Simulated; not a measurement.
Reactions of `OC[SiH]1BO1`.

Computed with an electronic-structure code on PBE0-D4/def2-TZVP structures; ΔE is electronic, products minus reactants. CBS: MP2 limit from def2 TZ/QZ plus the TZ coupled-cluster correction, frozen cores. This one scheme is used for every species, atoms too. DFT in def2-TZVPP. Open shells (•) are unrestricted, without spin–orbit coupling. Spin–orbit coupling would lower the free atoms: a little for B, C, O, Si. For Ge, Se outer-core shells are correlated without core-valence functions, so the limit isn't a true one: a few kJ/mol of doubt a bond, and 10 to 20 or more in all where bonds break to atoms. Scalar relativity is left out up to krypton. One conformer a species, not always the lowest.

```
                                          reaction  PBE-D4 (eV)  CCSD/CBS(def2) (eV)  B2PLYP (eV)  r2SCAN-D4 (eV)  CCSD(T)/CBS(def2) (eV)
       `OC[SiH]1BO1` → B• + C• + 5 H• + 2 O• + Si•        39.95                38.27        38.57           39.26                   38.96
                    `OC[SiH]1BO1` → `[SiH3]B1OCO1`        -0.84                -0.92        -0.90           -0.86                   -0.88
`OC[SiH]1BO1` + `C=COC` → `C=COCCO` + `B1O[SiH2]1`         0.09                -0.02         0.02            0.05                   -0.01
        `OC[SiH]1BO1` + H₂O → `O[SiH]1BO1` + CH₃OH        -1.02                -1.20        -1.23           -1.15                   -1.16
        `OC[SiH]1BO1` + H–F → `F[SiH]1BO1` + CH₃OH        -1.39                -1.59        -1.63           -1.56                   -1.54
  `OC[SiH]1BO1` + `C#CS` → `C#CSCO` + `B1O[SiH2]1`         0.09                 0.12         0.10            0.09                    0.11
  `OC[SiH]1BO1` → `[CH2]` (triplet) + `O[SiH]1BO1`         3.00                 2.59         2.65            2.56                    2.73
  `OC[SiH]1BO1` + GeH₄ → `[GeH3][SiH]1BO1` + CH₃OH        -0.36                -0.36        -0.33           -0.33                   -0.35
         `OC[SiH]1BO1` + H₂ → `B1O[SiH2]1` + CH₃OH        -0.24                -0.40        -0.39           -0.27                   -0.34
   `OC[SiH]1BO1` + H₂Se → `[SeH][SiH]1BO1` + CH₃OH        -0.83                -0.89        -0.87           -0.86                   -0.89
```

Largest T1 diagnostic: 0.017, for `B1O[SiH2]1`.

Wall times of runs on species here (2 to 14 atoms): PBE-D4/def2-TZVPP single point (18 runs), 0.1 to 3.2 s each on 2 to 4 threads, plus one NVIDIA H100 GPU for one of the runs; r2SCAN-D4/def2-TZVPP single point (18 runs), 0.2 to 6.5 s each on 2 to 4 threads, plus one NVIDIA H100 GPU for one of the runs; CCSD(T)/def2-TZVPP single point (18 runs), 0.1 s to 2.4 min each on 2 to 4 threads, plus one NVIDIA H100 GPU for one of the runs; PBE0-D4/def2-TZVP vibrational analysis (15 runs), 0.15 s to 2.8 min each on 2 to 4 threads. They ran on various AMD EPYC and Arm Neoverse processors (where recorded). Some hosts and some GPUs were shared with other jobs. The program was a development build.
